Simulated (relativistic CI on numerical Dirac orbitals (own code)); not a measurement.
One change at a time: Cn⁴⁵⁺

Base calculation: Dirac-Coulomb-Breit CI, separate exchange-only KLI orbitals for each configuration, model QED (radiative potential, 1s self-energy scaled to tabulated hydrogen-like ionisation energies up to Z = 110 and extrapolated), unscaled Slater integrals.

Configuration list (outside the closed core [Kr] 4d10): 4f14 5s2 5p5, 4f14 5s2 5p4 5d, 4f14 5s 5p6, 4f14 5s2 5p4 5f, 4f14 5s 5p5 5d, 4f14 5s2 5p4 5g, 4f14 5s 5p5 5f, 4f14 5s2 5p3 5d 5f, 4f14 5s 5p5 5g, 4f14 5s2 5p4 6s, 4f13 5s2 5p6, 4f14 5s 5p4 5d2, 4f14 5p6 5d, 4f14 5s2 5p4 6p, 4f14 5p6 5f, 4f14 5s2 5p3 5f 6s, 4f14 5s 5p4 5d 6s, 4f14 5p6 6s, 4f14 5s2 5p4 6d, 4f14 5s 5p5 6s, 4f13 5s2 5p5 5d, 4f14 5s2 5p3 5f 5g, 4f14 5s 5p4 5d 5g, 4f14 5p6 5g, 4f14 5p5 5d2, 4f14 5p4 5d3, 4f14 5p4 5d2 5f, 4f14 5p4 5d2 5g, 4f14 5s2 5p3 5d 6s, 4f14 5s2 5p2 5d2 6s, 4f14 5s2 5p2 5d 5f 6s, 4f14 5s 5p3 5d2 6s, 4f14 5s2 5p2 5d 5g 6s, 4f14 5s 5p3 5d 5f 6s, 4f14 5s2 5p3 6s2, 4f14 5s2 5p2 5d 6s2, 4f14 5s2 5p2 5f 6s2, 4f14 5s 5p3 5d 6s2, 4f14 5s2 5p2 5g 6s2, 4f14 5s 5p3 5f 6s2. Double excitations out of closed p, d and f shells are left out; levels of such configurations are missing from the list, as are those of other unlisted configurations, and high levels can miss mixing partners. These lack a partner that the ground configuration has and come out too high: 4f14 5s2 5p4 6s, 4f13 5s2 5p6, 4f14 5s2 5p4 6p, 4f14 5s2 5p4 6d, 4f13 5s2 5p5 5d.

Variants: (1) P86 correlation estimate; (2) QED terms removed; (3) one mean potential for all configurations. Shifts of the energy above 4f14 5s2 5p5 2P°_3/2, in eV, for the lowest level and the first level of each name with at least 55 % of one term (blank where a level changes its place among those of its configuration and J or its character, or is not in the variant):

| Level | Base | Δ(1) | Δ(2) | Δ(3) |
| --- | --- | --- | --- | --- |
| 4f14 5s2 5p5 2P°_3/2 | 0.000 | 0.000 | 0.000 | 0.000 |
| 4f14 5s2 5p4 5d 2D_3/2 | 174.696 | +0.206 | +0.522 | -0.174 |
| 4f14 5s2 5p4 5d 4F_9/2 | 206.767 | +0.206 | +0.446 | -0.172 |
| 4f14 5s2 5p4 5d 2P_1/2 | 210.891 | +0.206 | +0.456 | -0.171 |
| 4f14 5s2 5p5 2P°_1/2 | 262.383 | +0.001 | +0.061 | -0.032 |
| 4f14 5s 5p6 2S_1/2 | 379.352 | +0.118 | +1.657 | -0.109 |
| 4f14 5s2 5p4 5d 4D_1/2 | 420.148 | +0.207 | +0.600 | -0.167 |
| 4f14 5s2 5p4 5f 4D°_1/2 | 426.251 | +0.344 | +0.517 | -0.342 |
| 4f14 5s2 5p4 5d 2G_7/2 | 428.464 | +0.208 | +0.595 | -0.169 |
| 4f14 5s2 5p4 5f 4G°_11/2 | 436.654 | +0.346 | +0.466 | -0.344 |
| 4f14 5s2 5p4 5f 2F°_7/2 | 444.209 | +0.345 | +0.472 | -0.340 |
| 4f14 5s2 5p4 5d 2G_9/2 | 470.894 | +0.208 | +0.519 | -0.167 |
| 4f14 5s2 5p4 6s 4P_5/2 | 525.381 | +1.261 | -0.651 | -0.568 |
| 4f14 5s2 5p4 6s 2P_3/2 | 528.334 | +1.260 | -0.649 | -0.556 |

At this charge energies of transitions that change n are usually good to better than 1 %, and those within a shell (Δn = 0) to a few per cent.

Ionisation energy from the two ground configurations alone: base 1884.29 eV; P86 correlation estimate 1886.08 eV; QED terms removed 1884.72 eV.

LS names give the leading component of a level, which can be under half, so a name can repeat, a term be missing and a line seem to break the LS rules.

Time and hardware: 4 timed runs behind this took 10 to 12 s of wall time each, on one thread of Arm Neoverse V2. The hosts were shared, so the times are rough.
